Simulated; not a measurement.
CH5BSi, SMILES `B[Si]C` (lower singlet) (charge 0, multiplicity 1). This singlet lies 0.30 eV below the relaxed triplet at the level frozen-core CCSD(T)/cc-pVTZ.

Z-matrix (Å, degrees):
```
Si
C 1 1.9130
H 2 1.0889 1 112.06
H 2 1.0928 3 109.25 1 -124.40
H 2 1.0956 3 108.54 4 -115.76
B 1 1.9576 2 103.98 3 -175.93
H 6 1.1978 1 121.70 2 -95.74
H 6 1.1981 7 115.90 1 167.81
```
Charge 0, multiplicity 1.

The restricted HF start is unstable towards unrestricted orbitals.

Q: Give the natural occupations of the active orbitals, the CASSCF energy and the corrected energy for frozen-core SC-NEVPT2@CASSCF(2e,2o)/cc-pVTZ // B3LYP-D3(BJ)/def2-TZVP.

A: 
```yaml
natural_occupations: 1.91, 0.09
CASSCF energy: -354.3581 Ha
corrected_energy: -354.7177 Ha
```
